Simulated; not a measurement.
(Me2Al-mu-SH)3 (C₆H₂₁Al₃S₃). The state is a singlet with charge 0. Geometry PBE-D4/def2-SVP; atoms count from 1.

```
atom   x (Å)   y (Å)   z (Å)
 Al1  -1.470  -1.283  -1.148
  C2  -0.999  -2.592   0.249
  C3  -2.661  -1.763  -2.639
  S4  -2.333   0.689  -0.114
 Al5  -0.925   1.451   1.672
  C6  -0.580   3.355   1.310
  C7  -1.747   0.645   3.267
  S8   1.231   0.427   1.530
 Al9   2.224   0.129  -0.612
 C10   2.981   1.894  -1.036
 C11   3.187  -1.589  -0.548
 S12   0.400  -0.180  -2.158
 H13  -0.455  -3.455  -0.194
 H14  -0.365  -2.195   1.067
 H15  -1.918  -3.003   0.719
 H16  -2.862  -0.912  -3.322
 H17  -3.640  -2.123  -2.256
 H18  -2.232  -2.585  -3.252
 H19  -1.973   1.568  -1.092
 H20  -0.054   3.514   0.344
 H21   0.055   3.802   2.103
 H22  -1.523   3.941   1.274
 H23  -2.764   1.056   3.442
 H24  -1.852  -0.457   3.177
 H25  -1.147   0.847   4.180
 H26   0.888  -0.861   1.811
 H27   3.799   2.162  -0.334
 H28   3.406   1.917  -2.062
 H29   2.220   2.701  -0.980
 H30   3.645  -1.836  -1.531
 H31   4.013  -1.562   0.194
 H32   2.521  -2.433  -0.273
 H33   0.929  -1.268  -2.789
```

(1) Estimate the Mulliken populations of the heavy atoms from the PBE0/def2-TZVP orbitals of the program.

(2) And the Mayer bond orders between heavy atoms (over 0.3)?

Answers

(1) 
| atom | charge (e) |
| --- | --- |
| Al1 | 0.47 |
| C2 | -0.56 |
| C3 | -0.58 |
| S4 | -0.30 |
| Al5 | 0.46 |
| C6 | -0.60 |
| C7 | -0.60 |
| S8 | -0.29 |
| Al9 | 0.49 |
| C10 | -0.60 |
| C11 | -0.60 |
| S12 | -0.30 |
Mulliken values depend strongly on the basis.

(2) Al1–C2 0.97 (1.97 Å); Al1–C3 1.01 (1.97 Å); Al1–S4 0.67 (2.39 Å); Al1–S12 0.70 (2.39 Å); S4–Al5 0.67 (2.40 Å); Al5–C6 1.00 (1.97 Å); Al5–C7 1.01 (1.97 Å); Al5–S8 0.67 (2.39 Å); S8–Al9 0.68 (2.38 Å); Al9–C10 1.01 (1.97 Å); Al9–C11 1.00 (1.97 Å); Al9–S12 0.65 (2.41 Å).
